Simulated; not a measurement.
`[CH3][Ta](=[S])([Cl])[Cl]` + NH₃ → `[CH3][Ta]([NH2])(=[S])[Cl]` + HCl at 400 K and 1 bar (ligand exchange at a Ta–Cl bond).

Computed with an electronic-structure code on PBE0-D4/def2-TZVP structures; ΔE is electronic, products minus reactants. CBS: MP2 limit from def2 TZ/QZ plus the TZ coupled-cluster correction, frozen cores. This one scheme is used for every species. Elements past krypton have def2 core potentials. For Ta outer-core shells are correlated without core-valence functions, which leaves a few kJ/mol of doubt a bond. Each species was taken in one conformer, which may not be the lowest.

```
                     species  CCSD(T)/CBS energy (Eh)  H − E (kJ/mol)  S (J/(mol·K))
 `[CH3][Ta](=[S])([Cl])[Cl]`              -1414.26851           138.8          427.5
                         NH₃                -56.50880           104.2          203.1
`[CH3][Ta]([NH2])(=[S])[Cl]`              -1010.37366           205.1          431.0
                         HCl               -460.38127            29.6          195.4
```

H − E and S are ideal-gas, rigid-rotor, harmonic terms from PBE0-D4/def2-TZVP, for one conformer and one mirror image of each species. 1 Eh = 2625.50 kJ/mol, R = 8.31446 J/(mol·K).

Q: By hand: ΔE, ΔH, ΔS and ΔG.

A: ΔE = (-1010.37366) + (-460.38127) − (-1414.26851) − (-56.50880) = 0.02238 Eh = 58.8 kJ/mol. Δ(H − E) = 205.1 + 29.6 − 138.8 − 104.2 = -8.3, so ΔH = 50.5 kJ/mol. ΔS = 431.0 + 195.4 − 427.5 − 203.1 = -4.2 J/(mol·K). ΔG = 50.5 − 400 × (-4.2)/1000 = 52.2 kJ/mol.

Q: By hand: the equilibrium constant, and the temperature at which ΔG would vanish if ΔH and ΔS stayed fixed.

A: log₁₀ K = −ΔG/(RT ln 10) = -6.8. ΔH and −TΔS have one sign here, so there is no such temperature.

The number of gas molecules stays the same, so ΔS is small and ΔH decides. A doubt of 5 kJ/mol in ΔE shifts log₁₀ K by 0.7 here. Other conformers and mirror images would add mixing entropy, several J/(mol·K) or more a flexible species. These are equilibria of isolated gas molecules and say nothing of rates. Largest T1 diagnostic: 0.020 (customary marks: 0.02 for closed shells, 0.045 for open ones).

ΔS is within the doubt of such terms, so its sign, and with it that verdict, could turn.

Wall-clock times of runs on species here (2 to 10 atoms): PBE0-D4/def2-TZVP relaxation (4 runs), 0.65 s to 1.9 min each on 2 to 4 threads, plus one NVIDIA H100 GPU for one of the runs; PBE0-D4/def2-TZVP vibrational analysis (4 runs), 1.5 s to 3.3 min each on 2 to 4 threads, plus one NVIDIA H100 GPU for one of the runs. They ran on AMD EPYC 7R13 or Arm Neoverse V1 (where recorded). Some hosts and some GPUs were shared, and the program was a development build.
